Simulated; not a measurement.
Reactions of C4H8F2 (`CCC(F)CF`).

Program: an electronic-structure code. Geometries: PBE0-D4/def2-TZVP. ΔE: electronic, gas phase. CBS: MP2 limit from def2 TZ/QZ plus the TZ coupled-cluster correction, frozen cores. This one scheme is used for every species. Functionals use def2-TZVPP. One conformer a species, not always the lowest.

```
                                                       reaction  ωB97M-V (kcal/mol)  ωB97X-V (kcal/mol)  B2PLYP (kcal/mol)  PBE0-D4 (kcal/mol)
                        `CCC(F)CF` + `C=CS` → `C=CSCC` + `FCCF`                 3.5                 3.5                2.8                 2.2
                            `CCC(F)CF` + BH₃ → `BC(F)CC` + `CF`                -3.4                -2.9               -3.8                -4.4
                              `CCC(F)CF` + H₂ → `CC(F)CF` + CH₄               -16.5               -16.4              -18.0               -16.7
                `CCC(F)CF` + `C=C(F)S` → `C=C(F)SC` + `CC(F)CF`                -1.2                -1.2               -1.5                -1.5
                      `CCC(F)CF` + `N=CO` → `O/C=N/CF` + `CCCF`                 3.4                 2.9                2.3                 2.4
                            `CCC(F)CF` + `SS` → `FCSS` + `CCCF`                 2.4                 2.4                1.5                 1.3
                                `CCC(F)CF` + H₂ → `CCCCF` + H–F               -19.9               -19.3              -21.2               -21.4
                                `CCC(F)CF` + H₂ → `CCCF` + `CF`                -8.5                -8.6              -10.6                -9.2
`CCC(F)CF` + `C=C[Si](N)(O)Cl` → `C=C[Si](N)(Cl)OC` + `CC(F)CF`                12.1                11.5               11.7                12.2
                                `CCC(F)CF` + H₂ → `FCCF` + `CC`                -9.8               -10.0              -12.1               -10.7
```

Task: Give the CCSD(T)/CBS values in the same order. (An estimate is asked.)

Result: the program gave: 3.0, -3.2, -16.1, -1.2, 3.8, 2.4, -22.6, -8.8, 12.8, -9.5 kcal/mol.

Largest T1 diagnostic: 0.014, for `N=CO`.

Wall-clock times of runs on species here (2 to 15 atoms): PBE0-D4/def2-TZVPP single point (22 runs), 0.05 to 7 s each on 2 to 4 threads, plus one NVIDIA H100 GPU for 3 of the runs; wB97X-V/def2-TZVPP single point (22 runs), 0.15 to 12 s each on 2 to 4 threads, plus one NVIDIA H100 GPU for 3 of the runs; PBE0-D4/def2-TZVP relaxation (22 runs), 0.15 to 64 s each on 2 to 4 threads, plus one NVIDIA H100 GPU for 3 of the runs; PBE0-D4/def2-TZVP vibrational analysis (18 runs), 0.15 s to 3.5 min each on 2 to 4 threads. They ran on various AMD EPYC, Arm Neoverse and Intel Xeon processors (where recorded). Some hosts and some GPUs were shared, and the program was a development build.
